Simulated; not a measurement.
I3+, configuration [Kr] 4d9.75 5s2 5p2 6p0.25 (fractional occupations, a model configuration). Method: Dirac Kohn-Sham, PBE, spin-unpolarised, spherical densities, point nucleus; open shells fill j = l - 1/2 first; computed with a radial shooting solver on a logarithmic mesh with Libxc functionals.

Normalised radial functions P(r) = r R(r) (large component), r in bohr:

r,4p1/2,5s1/2,5p3/2
0.001287,0.0045,0.0323,0.0005
0.001744,0.0067,0.0416,0.0009
0.002364,0.0100,0.0531,0.0017
0.003229,0.0156,0.0673,0.0030
0.004377,0.0242,0.0831,0.0053
0.005931,0.0381,0.1000,0.0092
0.008039,0.0599,0.1157,0.0157
0.01089,0.0939,0.1262,0.0264
0.01476,0.1447,0.1252,0.0432
0.02001,0.2165,0.1042,0.0679
0.02712,0.3091,0.0552,0.1012
0.03705,0.4122,-0.0269,0.1406
0.05021,0.4846,-0.1239,0.1722
0.06805,0.4645,-0.1979,0.1736
0.09223,0.2765,-0.1874,0.1155
0.125,-0.1015,-0.0485,-0.0159
0.1694,-0.5417,0.1738,-0.1799
0.2296,-0.7381,0.3069,-0.2636
0.3111,-0.3938,0.1623,-0.1459
0.4251,0.4435,-0.2271,0.1617
0.5761,1.1706,-0.4644,0.3968
0.7807,1.2719,-0.2138,0.2863
1.058,0.8233,0.3857,-0.1658
1.434,0.3287,0.8306,-0.6387
1.944,0.0765,0.8091,-0.8030
2.634,0.0090,0.4614,-0.5967
3.57,0.0004,0.1511,-0.2706
4.877,0.0000,0.0238,-0.0655
6.609,0.0000,0.0016,-0.0077
8.958,0.0000,0.0000,-0.0003
12.14,0.0000,0.0000,0.0000

4p1/2: eigenvalue -170.37 eV, 2 radial nodes at r = 0.116, 0.365 bohr, <r> = 0.771 bohr, 90 % of the charge inside 1.13 bohr. 5s1/2: eigenvalue -47.981 eV, 4 radial nodes at r = 0.0338, 0.134, 0.358, 0.877 bohr, <r> = 1.81 bohr, 90 % of the charge inside 2.59 bohr. 5p3/2 (empty): eigenvalue -35.112 eV, 3 radial nodes at r = 0.121, 0.365, 0.960 bohr, <r> = 2.11 bohr, 90 % of the charge inside 3.04 bohr.

The calculation behind this took 0.16 s of wall time on one thread (processor not recorded).
